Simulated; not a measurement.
Mulliken charges of `C[O][Ti]([SH])([Cl])[Cl]` from r2SCAN/def2-TZVPP (PBE0-D4/def2-TZVP geometry).

```json
{"atom": "C1", "x (Å)": "0.839", "y (Å)": "-1.778", "z (Å)": "-0.384", "charge (e)": "0.006"}
{"atom": "O2", "x (Å)": "0.256", "y (Å)": "-0.545", "z (Å)": "-0.088", "charge (e)": "-0.506"}
{"atom": "Ti3", "x (Å)": "-0.484", "y (Å)": "0.894", "z (Å)": "0.501", "charge (e)": "0.878"}
{"atom": "S4", "x (Å)": "-0.663", "y (Å)": "2.197", "z (Å)": "-1.352", "charge (e)": "-0.241"}
{"atom": "Cl5", "x (Å)": "-2.470", "y (Å)": "0.471", "z (Å)": "1.340", "charge (e)": "-0.244"}
{"atom": "Cl6", "x (Å)": "0.780", "y (Å)": "1.869", "z (Å)": "2.010", "charge (e)": "-0.244"}
{"atom": "H7", "x (Å)": "0.133", "y (Å)": "-2.581", "z (Å)": "-0.159", "charge (e)": "0.080"}
{"atom": "H8", "x (Å)": "1.097", "y (Å)": "-1.808", "z (Å)": "-1.445", "charge (e)": "0.079"}
{"atom": "H9", "x (Å)": "1.745", "y (Å)": "-1.907", "z (Å)": "0.214", "charge (e)": "0.080"}
{"atom": "H10", "x (Å)": "-1.235", "y (Å)": "3.188", "z (Å)": "-0.638", "charge (e)": "0.113"}
```

Q: By hand: the dipole of these point charges (1 e Å = 4.8032 D).

A: Σ q r = (0.120, -0.192, -0.191) e Å, of length 0.296 e Å = 1.42 D.

Q: How does the dipole of the full density compare? (Best estimate.)

A: the program gave: (0.265, -0.500, -0.253) e Å, 2.98 D; the point charges give 0.48 times that, at 16° from its direction.

Point charges leave out the atoms' own dipoles, such as those of lone pairs, and Mulliken's split depends on the basis, so the two needn't agree.

Wall times of runs on this molecule (10 atoms): PBE0-D4/def2-TZVPP single point, 3.3 s; PBE0-D4/def2-TZVP relaxation, 1.7 min. They ran on one NVIDIA H100 GPU, with 2 threads of AMD EPYC 7R13. The hosts and some GPUs were shared, so the times are rough. The program was a development build.
